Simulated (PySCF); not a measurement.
Cost against size for one kind of job: GIAO PBE0/pcSseg-1 NMR shielding, non-relativistic, gas phase (PySCF); work: shieldings, ring-centre shieldings, charges and field gradients. Hardware: one thread of an Arm Neoverse N1 (shared host). Times come from a shared host and carry two figures at best. Peak memory is the resident size of the whole Python process, interpreter and libraries included.

```csv
species (SMILES),atoms,electrons,basis functions,SCF cycles,wall time,peak memory
C#C[Si@@H]1[C@H](Cl)[C@@H]1F,11,68,153,14,32 s,0.71 GiB
FCOC1OCCO1,15,64,171,13,?,?
BN(B(F)F)C1CC1,15,60,171,13,44 s,0.76 GiB
CO[C@@H]1OCO[C@@H]1F,15,64,171,13,?,?
FC(F)(F)[SiH2][C@H]1CCC[Se]1,19,114,246,12,?,?
```

Problem. Estimate the withheld figures.

Solution. `FCOC1OCCO1`: 43 s, 0.71 GiB; `CO[C@@H]1OCO[C@@H]1F`: 42 s, 0.76 GiB; `FC(F)(F)[SiH2][C@H]1CCC[Se]1`: 2.0 min, 1.1 GiB.

Problem. Which species took longest, and how many times the shortest run?

Solution. `FC(F)(F)[SiH2][C@H]1CCC[Se]1`, at 2.0 min: about 3.8 times the shortest (32 s).
